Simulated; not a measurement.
Molecule: CH$_{2}$N (charge 0, doublet). 
Coordinates optimised at B3LYP-D3(BJ)/def2-TZVP:
```
C
N 1 1.2376
H 1 1.0983 2 121.58
H 1 1.0983 3 116.84 2 -180.00
```
Charge 0, spin multiplicity 2.

Basis-set convergence of Hartree-Fock and CCSD(T) correlation energies (hartree) with the program. Frozen core in correlated methods unless marked; unrestricted references for open shells; no spin-orbit coupling. Non-relativistic.

The UHF reference is spin-contaminated (<S^2> 0.18 over the pure value in the largest basis). 

```csv
basis,functions,E(HF),"E(corr, CCSD(T))"
def2-SVP,38,-93.35826,-0.29204
def2-TZVPP,90,-93.46945,-0.35575
def2-QZVPP,174,-93.47356,-0.37590
```

Problem. Extrapolate the correlation energy of the two largest sets (X = 3 and 4) as X^-3.

Solution. E(corr) = (64·(-0.37590) - 27·(-0.35575))/37 = -0.3906 Eh, an estimate of the basis-set limit. The largest set recovers 96.2 % of it.
